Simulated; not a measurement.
The numbers below are computed, except where a source is named.
Species: Rb I. Configuration: [Kr] 5s1.

Level of theory: scalar-relativistic Kohn-Sham, BP86, spin-polarised, spherical densities, point nucleus; open shells are filled with parallel spins first (spin-orbit coupling, left out, can overturn this in heavy ions) (a radial shooting solver on a logarithmic mesh with Libxc functionals).

Energy parts (Ry):
| part | energy |
|---|---|
| total | -5963.87074 |
| kinetic | 6107.93832 |
| electron-nucleus | -14371.29942 |
| Hartree | 2502.31367 |
| exchange-correlation | -202.82332 |

Orbitals (lengths in bohr, moments of r in powers of bohr):
1s up: occ. 1; eigenvalue (Ry) -1105.241; <r^2> 0.002187
1s down: occ. 1; eigenvalue (Ry) -1105.241; <r^2> 0.002187
2s up: occ. 1; eigenvalue (Ry) -147.6412; <r^2> 0.03728
2s down: occ. 1; eigenvalue (Ry) -147.6409; <r^2> 0.03728
2p up: occ. 3; eigenvalue (Ry) -130.8816; <r^2> 0.02942
2p down: occ. 3; eigenvalue (Ry) -130.8813; <r^2> 0.02942
3s up: occ. 1; eigenvalue (Ry) -21.90563; <r^2> 0.2995
3s down: occ. 1; eigenvalue (Ry) -21.90502; <r^2> 0.2995
3p up: occ. 3; eigenvalue (Ry) -16.53208; <r^2> 0.3146
3p down: occ. 3; eigenvalue (Ry) -16.53143; <r^2> 0.3146
3d up: occ. 5; eigenvalue (Ry) -7.64681; <r^2> 0.3383
3d down: occ. 5; eigenvalue (Ry) -7.64605; <r^2> 0.3383
4s up: occ. 1; eigenvalue (Ry) -2.34743; <r^2> 2.418
4s down: occ. 1; eigenvalue (Ry) -2.34471; <r^2> 2.412
4p up: occ. 3; eigenvalue (Ry) -1.17671; <r^2> 3.493
4p down: occ. 3; eigenvalue (Ry) -1.17128; <r^2> 3.451
5s up: occ. 1; eigenvalue (Ry) -0.18868; <r^2> 29.51
5p up: occ. 0; eigenvalue (Ry) -0.06936; <r^2> 56.72

The highest occupied level is 5s up at -2.567 eV. For comparison, the ionisation energy in NIST's Atomic Spectra Database is 4.177 eV (measured). In exact Kohn-Sham theory the highest level is minus the ionisation energy, but local and semilocal functionals leave it too shallow, through self-interaction and a potential that decays too fast; potentials with the right tail come closer. Summed over all electrons, <r^2> = 61.30 bohr^2, which gives a Langevin (diamagnetic) susceptibility term of -48.6 x 10^-6 cm^3/mol.

Timing: the run behind this took 0.3 s (wall time) on one thread (processor not recorded).
